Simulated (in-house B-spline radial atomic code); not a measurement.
The outermost shell (largest non-relativistic mean radius) with and without relativity; Dirac values are averaged over j. Computed with a radial B-spline atomic code at the basis-set limit: non-relativistic Hartree-Fock and Dirac-Hartree-Fock, averages of the configuration (point nuclei without relativity, finite nuclei with it).

| ion | configuration | outermost shell | radius non-relativistic (bohr) | radius Dirac (bohr) | radius change (%) | level non-relativistic (eV) | level Dirac (eV) | spin-orbit splitting (eV) |
| --- | --- | --- | --- | --- | --- | --- | --- | --- |
| Li | [He] 2s1 | 2s | 3.8737 | 3.8733 | -0.0087405 | -5.342 | -5.3427 | - |
| Be | [He] 2s2 | 2s | 2.6494 | 2.6489 | -0.017797 | -8.416 | -8.4171 | - |
| Si | [Ne] 3s2 3p2 | 3p | 2.7877 | 2.7885 | 0.030232 | -7.585 | -7.5736 | 0.031218 |
| P | [Ne] 3s2 3p3 | ? | ? | ? | ? | ? | ? | ? |
| Tc | [Kr] 4d5 5s2 | 5s | 3.6498 | 3.5308 | -3.2606 | -6.394 | -6.6786 | - |
| I | [Kr] 4d10 5s2 5p5 | 5p | 2.5018 | 2.4782 | -0.942 | -10.971 | -10.959 | 1.139 |
| Pb | [Xe] 4f14 5d10 6s2 6p2 | ? | ? | ? | ? | ? | ? | ? |
| Np | [Rn] 5f4 6d1 7s2 | ? | ? | ? | ? | ? | ? | ? |
| Bk | [Rn] 5f9 7s2 | 7s | 5.0462 | 4.2911 | -14.963 | -4.473 | -5.3401 | - |
| Md | [Rn] 5f13 7s2 | 7s | 4.8978 | 4.0807 | -16.684 | -4.607 | -5.6223 | - |

Question: Fill in the row of P.

Answer: outermost shell: 3p; radius non-relativistic (bohr): 2.3688; radius Dirac (bohr): 2.369; radius change (%): 0.0077672; level non-relativistic (eV): -9.539; level Dirac (eV): -9.5262; spin-orbit splitting (eV): 0.056399.

Question: Fill in the row of Pb.

Answer: outermost shell: 6p; radius non-relativistic (bohr): 3.4569; radius Dirac (bohr): 3.3688; radius change (%): -2.5496; level non-relativistic (eV): -6.527; level Dirac (eV): -6.4848; spin-orbit splitting (eV): 1.502.

Question: Fill in the row of Np.

Answer: outermost shell: 7s; radius non-relativistic (bohr): 4.999; radius Dirac (bohr): 4.2722; radius change (%): -14.539; level non-relativistic (eV): -4.583; level Dirac (eV): -5.6016.

Question: Which member changes most?

Answer: Mendelevium (Md): its 7s shell contracts by 16.7 %.

Run times: 20 timed runs behind this needed 0.02 to 2.5 s of wall time each (median 0.3 s), on one thread (processor not recorded).
